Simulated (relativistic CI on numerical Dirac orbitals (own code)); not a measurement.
## Level scheme of Np⁴⁰⁺

These numbers are calculated, not measured: Dirac-Coulomb-Breit CI, KLI orbitals optimised for each configuration, QED by a radiative potential, unscaled Slater integrals (own radial code, finite nucleus).

Configuration list (outside the closed core [Ar] 3d10 4p6 4d10): 4s2 4f7, 4s2 4f6 5s, 4s2 4f5 5s2, 4s 4f8, 4f9, 4f7 5s2. Levels of other configurations are missing.

| No. | Configuration | Term | J | E (cm⁻¹) | % | Next component (%) |
| --- | --- | --- | --- | --- | --- | --- |
| 41 | 4s2 4f7 | 6G° | 9/2 | 275369 | 22 | 16 2G° |
| 42 | 4s2 4f7 | 6F° | 5/2 | 280122 | 32 | 15 4F° |
| 43 | 4s2 4f7 | 2I° | 11/2 | 282251 | 22 | 22 6G° |
| 44 | 4s2 4f7 | 4G° | 7/2 | 284031 | 33 | 20 4H° |
| 45 | 4s2 4f7 | 2K° | 15/2 | 284687 | 24 | 20 2L° |
| 46 | 4s2 4f7 | 4I° | 15/2 | 286680 | 32 | 23 4K° |
| 47 | 4s2 4f7 | 2G° | 7/2 | 286948 | 15 | 14 6P° |
| 48 | 4s2 4f7 | 4I° | 13/2 | 287853 | 20 | 16 4H° |
| 49 | 4s2 4f7 | 4L° | 17/2 | 288921 | 29 | 23 2L° |
| 50 | 4s2 4f7 | 6F° | 3/2 | 289735 | 36 | 21 6G° |
| 51 | 4s2 4f7 | 2H° | 9/2 | 291444 | 30 | 24 4I° |
| 52 | 4s2 4f7 | 2M° | 19/2 | 293069 | 27 | 26 4L° |
| 53 | 4s2 4f7 | 2I° | 13/2 | 296724 | 33 | 32 4I° |
| 54 | 4s2 4f7 | 4H° | 11/2 | 298406 | 27 | 17 4I° |
| 55 | 4s2 4f7 | 4L° | 17/2 | 298634 | 32 | 24 4K° |
| 56 | 4s2 4f7 | 4H° | 9/2 | 298734 | 26 | 19 4G° |
| 57 | 4s2 4f7 | 6G° | 7/2 | 300582 | 18 | 17 6H° |
| 58 | 4s2 4f7 | 4H° | 13/2 | 300873 | 18 | 17 2K° |
| 59 | 4s2 4f7 | 4D° | 1/2 | 304208 | 74 | 19 2P° |
| 60 | 4s2 4f7 | 4D° | 3/2 | 304582 | 48 | 21 4F° |
| 61 | 4s2 4f7 | 4H° | 7/2 | 308991 | 22 | 19 4F° |
| 62 | 4s2 4f7 | 4G° | 5/2 | 310872 | 42 | 34 2F° |
| 63 | 4s2 4f7 | 4G° | 9/2 | 312851 | 30 | 24 6D° |
| 64 | 4s2 4f7 | 4K° | 11/2 | 316344 | 19 | 19 2I° |
| 65 | 4s2 4f7 | 4D° | 5/2 | 322154 | 41 | 23 4P° |
| 66 | 4s2 4f7 | 4G° | 7/2 | 322387 | 26 | 26 2G° |
| 67 | 4s2 4f7 | 2I° | 13/2 | 323351 | 21 | 19 2K° |
| 68 | 4s2 4f7 | 2L° | 17/2 | 323472 | 26 | 20 4L° |
| 69 | 4s2 4f7 | 4L° | 19/2 | 325640 | 46 | 25 4N° |
| 70 | 4s2 4f7 | 4K° | 15/2 | 326270 | 30 | 28 4L° |
| 71 | 4s2 4f7 | 4G° | 11/2 | 328430 | 26 | 18 6I° |
| 72 | 4s2 4f7 | 6P° | 5/2 | 332427 | 29 | 15 4G° |
| 73 | 4s2 4f7 | 4G° | 9/2 | 335642 | 24 | 23 4F° |
| 74 | 4s2 4f7 | 2I° | 13/2 | 337494 | 30 | 25 6I° |
| 75 | 4s2 4f7 | 4K° | 17/2 | 342123 | 28 | 23 2L° |
| 76 | 4s2 4f7 | 2Q° | 23/2 | 342310 | 54 | 44 4N° |
| 77 | 4s2 4f7 | 2L° | 15/2 | 344118 | 22 | 22 2K° |
| 78 | 4s2 4f7 | 2F° | 7/2 | 344540 | 21 | 14 2G° |
| 79 | 4s2 4f7 | 6D° | 3/2 | 346797 | 26 | 18 6G° |
| 80 | 4s2 4f7 | 4I° | 9/2 | 348293 | 33 | 22 2G° |
| 81 | 4s2 4f7 | 4H° | 11/2 | 352342 | 18 | 17 4K° |
| 82 | 4s2 4f7 | 4F° | 3/2 | 352949 | 32 | 24 4D° |
| 83 | 4s2 4f7 | 4N° | 21/2 | 353202 | 52 | 40 2N° |
| 84 | 4s2 4f7 | 2Q° | 25/2 | 355400 | 100 |  |
| 85 | 4s2 4f7 | 6F° | 1/2 | 356936 | 36 | 31 2P° |
| 86 | 4s2 4f7 | 4G° | 11/2 | 362282 | 33 | 15 4H° |
| 87 | 4s2 4f7 | 2L° | 15/2 | 362887 | 34 | 17 4I° |
| 88 | 4s2 4f7 | 4G° | 9/2 | 363475 | 19 | 18 4H° |
| 89 | 4s2 4f7 | 4L° | 17/2 | 363765 | 56 | 19 2L° |
| 90 | 4s2 4f7 | 2G° | 7/2 | 364021 | 24 | 21 4H° |
| 91 | 4s2 4f7 | 4L° | 13/2 | 364085 | 34 | 26 4H° |
| 92 | 4s2 4f7 | 4L° | 19/2 | 364901 | 45 | 32 2M° |
| 93 | 4s2 4f7 | 4G° | 5/2 | 364978 | 26 | 21 2D° |
| 94 | 4s2 4f7 | 4D° | 1/2 | 365184 | 73 | 13 6F° |
| 95 | 4s2 4f7 | 4D° | 7/2 | 368449 | 30 | 15 6H° |
| 96 | 4s2 4f7 | 6H° | 13/2 | 371383 | 23 | 18 4K° |
| 97 | 4s2 4f7 | 4I° | 9/2 | 373405 | 31 | 22 2G° |
| 98 | 4s2 4f7 | 4H° | 11/2 | 374125 | 19 | 19 6F° |
| 99 | 4s2 4f7 | 4G° | 5/2 | 374264 | 54 | 13 4D° |
| 100 | 4s2 4f7 | 4H° | 13/2 | 377871 | 27 | 21 4K° |
| 101 | 4s2 4f7 | 4G° | 5/2 | 380087 | 34 | 22 2F° |
| 102 | 4s2 4f7 | 4D° | 7/2 | 380102 | 35 | 13 2F° |
| 103 | 4s2 4f7 | 4I° | 11/2 | 380241 | 24 | 23 4H° |
| 104 | 4s2 4f7 | 4H° | 13/2 | 388133 | 33 | 20 2I° |
| 105 | 4s2 4f7 | 4M° | 15/2 | 388797 | 29 | 17 4I° |
| 106 | 4s2 4f7 | 2O° | 21/2 | 389355 | 52 | 48 4M° |
| 107 | 4s2 4f7 | 4I° | 9/2 | 389856 | 33 | 13 4G° |
| 108 | 4s2 4f7 | 2I° | 11/2 | 391306 | 28 | 25 4I° |
| 109 | 4s2 4f7 | 2F° | 5/2 | 392899 | 23 | 23 4D° |
| 110 | 4s2 4f7 | 4F° | 3/2 | 392907 | 31 | 20 2D° |

Energies count from the lowest computed level; ° marks odd parity.

The mean weight of the leading LS term, summed over parents, in these 70 levels is 33 %, and that of the leading jj configuration (from the same eigenvectors) 73 %, so the LS labels are nominal.

At this charge energies of transitions that change n are usually good to better than 1 %, and those within a shell (Δn = 0) to a few per cent. Terms inside the open d or f shell come out too wide with unscaled integrals, by 10 to 20 % near the neutral atom and by less at high charge.

LS names give the leading component of a level, which can be under half, so a name can repeat, a term be missing and a line seem to break the LS rules.

Time and hardware: the calculation behind this took 1.6 s on one thread (processor not recorded).
